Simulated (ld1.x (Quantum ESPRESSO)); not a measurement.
# Building the RRKJ potential for uranium (U) (PBE, scalar-relativistic).

Input for ld1.x (Quantum ESPRESSO) 7.5:

```
&input
   title='U', zed=92., rel=1, dft='PBE', iswitch=3,
   config='[Rn] 5f3 6d1 7s1.5 7p0',
   nld=4, rlderiv=3.75, eminld=-6.0, emaxld=5.0, deld=0.02
 /
 &inputp
   pseudotype=2, tm=.false., rho0=0.005, lloc=0,
   nlcc=.false.,
   file_pseudopw='U.UPF', file_wfcaegen='ae.wfc', file_wfcncgen='nc.wfc', file_beta='beta', file_chi='chi'
 /
4
6P  2  1   6.00   0.00  3.00  3.00  0.0
6D  3  2   1.00   0.00  3.45  3.45  0.0
5F  4  3   3.00   0.00  1.35  1.35  0.0
6S  1  0   2.00   0.00  2.70  2.70  0.0
 &test
   configts(1)='5f3 6s2 6p6 6d1 7s1.5 7p0'
 /
```

Command:

```bash
ld1.x < U.in > U.out
```

Output (shortened: banner, matrices, multipoles, cross overlaps and the repeated all-electron block are left out):

```
Program LD1 v.7.5
     --------------------------- All-electron run ----------------------------

     U
     scalar relativistic calculation

     atomic number is 92.00
     dft =PBE   lsd =0 sic =0 latt =0  beta=0.20 tr2=1.0E-14
     Exchange-correlation= PBE
                           (   1   4   3   4   0   0   0)
     mesh =1291 r(mesh) =  99.80432 a.u. xmin = -7.00 dx = 0.01250
     1 Ry =  13.60569312 eV, c = 137.03599908

     n l     nl                  e(Ry)          e(Ha)          e(eV)
     1 0     1S 1( 2.00)     -8534.2056     -4267.1028   -116113.7820
     2 0     2S 1( 2.00)     -1595.8364      -797.9182    -21712.4603
     2 1     2P 1( 6.00)     -1324.8476      -662.4238    -18025.4694
     3 0     3S 1( 2.00)      -403.0779      -201.5390     -5484.1543
     3 1     3P 1( 6.00)      -327.8951      -163.9476     -4461.2408
     4 0     4S 1( 2.00)      -102.8804       -51.4402     -1399.7596
     4 1     4P 1( 6.00)       -78.3362       -39.1681     -1065.8182
     3 2     3D 1(10.00)      -262.9207      -131.4603     -3577.2180
     5 0     5S 1( 2.00)       -23.0182       -11.5091      -313.1785
     5 1     5P 1( 6.00)       -15.4425        -7.7213      -210.1060
     4 2     4D 1(10.00)       -53.7117       -26.8558      -730.7844
     6 0     6S 1( 2.00)        -3.7309        -1.8655       -50.7621
     5 2     5D 1(10.00)        -7.4872        -3.7436      -101.8685
     4 3     4F 1(14.00)       -27.6112       -13.8056      -375.6691
     6 1     6P 1( 6.00)        -1.9216        -0.9608       -26.1453
     5 3     5F 1( 3.00)        -0.4578        -0.2289        -6.2285
     6 2     6D 1( 1.00)        -0.3668        -0.1834        -4.9908
     7 0     7S 1( 1.50)        -0.4913        -0.2456        -6.6842
     7 1     7P 1( 0.00)        -0.2318        -0.1159        -3.1544

     final scf error:  6.5E-15 reached in  29 iterations

     Etot =  -55957.930653 Ry,  -27978.965327 Ha, -761346.432266 eV

     Ekin =   65902.891602 Ry,   32951.445801 Ha,  896654.519049 eV
     Encl = -141720.598253 Ry,  -70860.299126 Ha,-1928206.969036 eV
     Eh   =   20803.328647 Ry,   10401.664323 Ha,  283043.705503 eV
     Exc  =    -943.552649 Ry,    -471.776324 Ha,  -12837.687781 eV

     normalization and overlap integrals

     s(1S/1S) =  1.000000  <r> =   0.0136  <r2> =    0.0003  r(max) =   0.0082
     s(2S/2S) =  1.000000  <r> =   0.0573  <r2> =    0.0039  r(max) =   0.0481
     s(2P/2P) =  1.000000  <r> =   0.0534  <r2> =    0.0035  r(max) =   0.0414
     s(3S/3S) =  1.000000  <r> =   0.1478  <r2> =    0.0250  r(max) =   0.1358
     s(3P/3P) =  1.000000  <r> =   0.1521  <r2> =    0.0269  r(max) =   0.1392
     s(4S/4S) =  1.000000  <r> =   0.3201  <r2> =    0.1156  r(max) =   0.3060
     s(4P/4P) =  1.000000  <r> =   0.3449  <r2> =    0.1350  r(max) =   0.3257
     s(3D/3D) =  1.000000  <r> =   0.1383  <r2> =    0.0224  r(max) =   0.1140
     s(5S/5S) =  1.000000  <r> =   0.6669  <r2> =    0.4969  r(max) =   0.6317
     s(5P/5P) =  1.000000  <r> =   0.7513  <r2> =    0.6332  r(max) =   0.7070
     s(4D/4D) =  1.000000  <r> =   0.3580  <r2> =    0.1474  r(max) =   0.3298
     s(6S/6S) =  1.000000  <r> =   1.4711  <r2> =    2.4169  r(max) =   1.3542
     s(5D/5D) =  1.000000  <r> =   0.8832  <r2> =    0.8858  r(max) =   0.8011
     s(4F/4F) =  1.000000  <r> =   0.3546  <r2> =    0.1472  r(max) =   0.2839
     s(6P/6P) =  1.000000  <r> =   1.8185  <r2> =    3.7221  r(max) =   1.6132
     s(5F/5F) =  1.000000  <r> =   1.4878  <r2> =    2.7903  r(max) =   1.0547
     s(6D/6D) =  1.000000  <r> =   3.0992  <r2> =   11.3341  r(max) =   2.3767
     s(7S/7S) =  1.000000  <r> =   3.9018  <r2> =   17.1139  r(max) =   3.4151
     s(7P/7P) =  1.000000  <r> =   5.4507  <r2> =   33.5407  r(max) =   4.6679

     ------------------------ End of All-electron run ------------------------

     --------------------- Generating NC pseudopotential ---------------------

      Generating local pot.: lloc=0, matching radius rcloc =   2.7000

      Wfc   6P  rcut= 3.014  Estimated cut-off energy=       20.49 Ry
      This function has    0 nodes for 0 < r <    3.014

      Wfc   6D  rcut= 3.415  Estimated cut-off energy=       20.04 Ry
      This function has    0 nodes for 0 < r <    3.415

      Wfc   5F  rcut= 1.354  Estimated cut-off energy=      160.21 Ry
      This function has    0 nodes for 0 < r <    1.354

     ------------------- End of pseudopotential generation -------------------

     Computing logarithmic derivative in   3.75084
     Message from routine compute phi:
     negative determinant

      ld=  -0.135576 f2ae -0.166086 faenor  0.503926

       Warning: n=4, l=3 expected 0 nodes, found 1
       Setting wfc to zero for this iteration
       (This warning will only be printed once per wavefunction)

     Computing logarithmic derivative in   3.75084
     Computing the partial wave expansion
       no projector for channel:   0
     R is outside the sphere for l=    1 j= 0.00
     R is outside the sphere for l=    2 j= 0.00
     R is outside the sphere for l=    3 j= 0.00

     ---------------------- Testing the pseudopotential ----------------------

     U
     scalar relativistic calculation

     atomic number is 92.00   valence charge is 14.00
     dft =PBE   lsd =0 sic =0 latt =0  beta=0.20 tr2=1.0E-14
     mesh =1291 r(mesh) =  99.80432 xmin = -7.00 dx = 0.01250

     n l     nl             e AE (Ry)        e PS (Ry)    De AE-PS (Ry)
     4 3     5F   1( 3.00)       -0.45778       -0.45778        0.00000
     1 0     6S   1( 2.00)       -3.73095       -3.73095       -0.00000
     2 1     6P   1( 6.00)       -1.92164       -1.92164       -0.00000
     3 2     6D   1( 1.00)       -0.36682       -0.36682        0.00000
     2 0     7S   1( 1.50)       -0.49128       -0.15749       -0.33379  !
     3 1     7P   1( 0.00)       -0.23185       -0.25127        0.01943  !

     eps = 2.4E-15  iter = 19

     Etot =  -55957.930653 Ry,  -27978.965327 Ha, -761346.432266 eV
     Etotps =   -98.680897 Ry,     -49.340449 Ha,   -1342.622003 eV

     Ekin =      46.831965 Ry,      23.415983 Ha,     637.181350 eV
     Encl =    -197.854914 Ry,     -98.927457 Ha,   -2691.953246 eV
     Ehrt =      81.197906 Ry,      40.598953 Ha,    1104.753793 eV
     Ecxc =     -11.616793 Ry,      -5.808396 Ha,    -158.054516 eV
     Epseu=     -17.239062 Ry,      -8.619531 Ha,    -234.549385 eV

     ---------------------- End of pseudopotential test ----------------------
```

Generation and configuration tests took about 10 s on one core of a shared server CPU.

Transferability test of the new file with ld1.x, input:

```
&input
   title='U', zed=92., rel=1, dft='PBE', iswitch=2,
   config='[Rn] 5f3 6d1 7s1.5 7p0'
 /
 &test
   file_pseudo='U.UPF', nconf=8,
   configts(1)='5f3 6s2 6p6 6d1 7s1.5 7p0',
   configts(2)='5f3 6s2 6p6 6d1 7s2 7p0',
   configts(3)='5f3 6s2 6p6 6d1 7s1 7p0',
   configts(4)='5f3 6s2 6p6 6d1 7s0 7p0',
   configts(5)='5f2 6s2 6p6 6d1 7s2 7p0',
   configts(6)='5f2 6s2 6p6 6d2 7s2 7p0',
   configts(7)='5f3 6s2 6p6 6d1 7s0 7p1',
   configts(8)='5f3 6s2 6p6 6d0 7s2 7p1'
 /
```

```bash
ld1.x < U.test.in > U.test.out
```

Pseudopotential blocks of its output, shortened (energy terms left out; the distinct warnings before each block abridged to one line each):

```
     Warning: n=2, l=1 expected 0 nodes, found 1
     ---------------------- Testing the pseudopotential ----------------------

     n l     nl             e AE (Ry)        e PS (Ry)    De AE-PS (Ry)
     4 3     5F   1( 3.00)       -0.45778       -0.08447       -0.37331  !
     1 0     6S   1( 2.00)       -3.73095       -3.34827       -0.38268  !
     2 1     6P   1( 6.00)       -1.92164       -1.55896       -0.36269  !
     3 2     6D   1( 1.00)       -0.36682       -0.11146       -0.25536  !
     2 0     7S   1( 1.50)       -0.49128       -0.48684       -0.00444
     3 1     7P   1( 0.00)       -0.23185       -0.09078       -0.14106  !

     eps = 4.7E-15  iter = 22

     Etot =  -55957.930653 Ry,  -27978.965327 Ha, -761346.432266 eV
     Etotps =   -99.468179 Ry,     -49.734090 Ha,   -1353.333524 eV

     ---------------------- End of pseudopotential test ----------------------

          Warning: convergence not achieved
     ---------------------- Testing the pseudopotential ----------------------

     n l     nl             e AE (Ry)        e PS (Ry)    De AE-PS (Ry)
     4 3     5F   1( 3.00)       -0.24562       -0.00000       -0.24562  !
     1 0     6S   1( 2.00)       -3.51754       -3.19399       -0.32355  !
     2 1     6P   1( 6.00)       -1.70801       -1.38194       -0.32607  !
     3 2     6D   1( 1.00)       -0.17091       -0.00000       -0.17091  !
     2 0     7S   1( 2.00)       -0.31116       -0.30502       -0.00614  !
     3 1     7P   1( 0.00)       -0.08447       -0.02534       -0.05913  !

     eps = 3.9E-07  iter =201

     Etot =  -55958.130614 Ry,  -27979.065307 Ha, -761349.152876 eV
     Etotps =   -99.964597 Ry,     -49.982299 Ha,   -1360.087635 eV
     dEtot_ae =      -0.199961 Ry
     dEtot_ps =      -0.496418 Ry,   Delta E=       0.296457 Ry

     ---------------------- End of pseudopotential test ----------------------

          ---------------------- Testing the pseudopotential ----------------------

     n l     nl             e AE (Ry)        e PS (Ry)    De AE-PS (Ry)
     4 3     5F   1( 3.00)       -0.68921       -0.33058       -0.35863  !
     1 0     6S   1( 2.00)       -3.96415       -3.59793       -0.36623  !
     2 1     6P   1( 6.00)       -2.15432       -1.80298       -0.35133  !
     3 2     6D   1( 1.00)       -0.57868       -0.31644       -0.26223  !
     2 0     7S   1( 1.00)       -0.68279       -0.70379        0.02100  !
     3 1     7P   1( 0.00)       -0.39231       -0.24806       -0.14425  !

     eps = 8.0E-15  iter = 17

     Etot =  -55957.637736 Ry,  -27978.818868 Ha, -761342.446930 eV
     Etotps =   -99.171723 Ry,     -49.585861 Ha,   -1349.300025 eV
     dEtot_ae =       0.292917 Ry
     dEtot_ps =       0.296457 Ry,   Delta E=      -0.003540 Ry

     ---------------------- End of pseudopotential test ----------------------

          ---------------------- Testing the pseudopotential ----------------------

     n l     nl             e AE (Ry)        e PS (Ry)    De AE-PS (Ry)
     4 3     5F   1( 3.00)       -1.20052       -0.91667       -0.28385  !
     1 0     6S   1( 2.00)       -4.48032       -4.18984       -0.29047  !
     2 1     6P   1( 6.00)       -2.66632       -2.37565       -0.29067  !
     3 2     6D   1( 1.00)       -1.04224       -0.79938       -0.24286  !
     2 0     7S   1( 0.00)       -1.09575       -1.20326        0.10751  !
     3 1     7P   1( 0.00)       -0.74369       -0.62603       -0.11767  !

     eps = 7.7E-15  iter = 25

     Etot =  -55956.752231 Ry,  -27978.376116 Ha, -761330.399020 eV
     Etotps =   -98.224427 Ry,     -49.112213 Ha,   -1336.411408 eV
     dEtot_ae =       1.178422 Ry
     dEtot_ps =       1.243753 Ry,   Delta E=      -0.065331 Ry

     ---------------------- End of pseudopotential test ----------------------

          ---------------------- Testing the pseudopotential ----------------------

     n l     nl             e AE (Ry)        e PS (Ry)    De AE-PS (Ry)
     4 3     5F   1( 2.00)       -1.02757       -0.48393       -0.54364  !
     1 0     6S   1( 2.00)       -4.28718       -3.76183       -0.52536  !
     2 1     6P   1( 6.00)       -2.41428       -1.93098       -0.48330  !
     3 2     6D   1( 1.00)       -0.72022       -0.36740       -0.35282  !
     2 0     7S   1( 2.00)       -0.77092       -0.77565        0.00474
     3 1     7P   1( 0.00)       -0.44169       -0.26420       -0.17750  !

     eps = 2.5E-15  iter = 19

     Etot =  -55957.506139 Ry,  -27978.753069 Ha, -761340.656450 eV
     Etotps =   -99.505230 Ry,     -49.752615 Ha,   -1353.837630 eV
     dEtot_ae =       0.424515 Ry
     dEtot_ps =      -0.037051 Ry,   Delta E=       0.461566 Ry

     ---------------------- End of pseudopotential test ----------------------

          Warning: convergence not achieved
     Warning: n=1, l=0 expected 0 nodes, found 1
     Warning: n=2, l=0 expected 1 nodes, found 0
     Warning: n=3, l=1 expected 1 nodes, found 3
     ---------------------- Testing the pseudopotential ----------------------

     n l     nl             e AE (Ry)        e PS (Ry)    De AE-PS (Ry)
     4 3     5F   1( 2.00)       -0.46624       -0.00000       -0.46624  !
     1 0     6S   1( 2.00)       -3.72122       -0.00000       -3.72122  !
     2 1     6P   1( 6.00)       -1.85970       -0.00005       -1.85966  !
     3 2     6D   1( 2.00)       -0.22801       -0.00000       -0.22801  !
     2 0     7S   1( 2.00)       -0.33744       -0.00000       -0.33744  !
     3 1     7P   1( 0.00)       -0.08972       -0.08972        0.00000

     eps = 1.1E+00  iter =201

     Etot =  -55957.972255 Ry,  -27978.986127 Ha, -761346.998283 eV
     Etotps =    -4.331759 Ry,      -2.165880 Ha,     -58.936587 eV
     dEtot_ae =      -0.041602 Ry
     dEtot_ps =      95.136420 Ry,   Delta E=     -95.178022 Ry

     ---------------------- End of pseudopotential test ----------------------

          ---------------------- Testing the pseudopotential ----------------------

     n l     nl             e AE (Ry)        e PS (Ry)    De AE-PS (Ry)
     4 3     5F   1( 3.00)       -0.78577       -0.50460       -0.28118  !
     1 0     6S   1( 2.00)       -4.06395       -3.77548       -0.28847  !
     2 1     6P   1( 6.00)       -2.25156       -1.96391       -0.28765  !
     3 2     6D   1( 1.00)       -0.65315       -0.42219       -0.23096  !
     2 0     7S   1( 0.00)       -0.74108       -0.81837        0.07730  !
     3 1     7P   1( 1.00)       -0.44395       -0.32114       -0.12281  !

     eps = 5.6E-15  iter = 33

     Etot =  -55957.343855 Ry,  -27978.671928 Ha, -761338.448471 eV
     Etotps =   -98.694836 Ry,     -49.347418 Ha,   -1342.811656 eV
     dEtot_ae =       0.586798 Ry
     dEtot_ps =       0.773343 Ry,   Delta E=      -0.186545 Ry

     ---------------------- End of pseudopotential test ----------------------

          Warning: convergence not achieved
     ---------------------- Testing the pseudopotential ----------------------

     n l     nl             e AE (Ry)        e PS (Ry)    De AE-PS (Ry)
     4 3     5F   1( 3.00)       -0.42192       -0.00001       -0.42190  !
     1 0     6S   1( 2.00)       -3.70179       -0.00000       -3.70179  !
     2 1     6P   1( 6.00)       -1.88262       -0.05765       -1.82496  !
     3 2     6D   1( 0.00)       -0.29298       -0.29298        0.00000
     2 0     7S   1( 2.00)       -0.40299       -0.00371       -0.39928  !
     3 1     7P   1( 1.00)       -0.14391       -0.00008       -0.14384  !

     eps = 5.6E-01  iter =201

     Etot =  -55958.013485 Ry,  -27979.006743 Ha, -761347.559251 eV
     Etotps =    -5.080378 Ry,      -2.540189 Ha,     -69.122068 eV
     dEtot_ae =      -0.082832 Ry
     dEtot_ps =      94.387801 Ry,   Delta E=     -94.470633 Ry

     ---------------------- End of pseudopotential test ----------------------
```
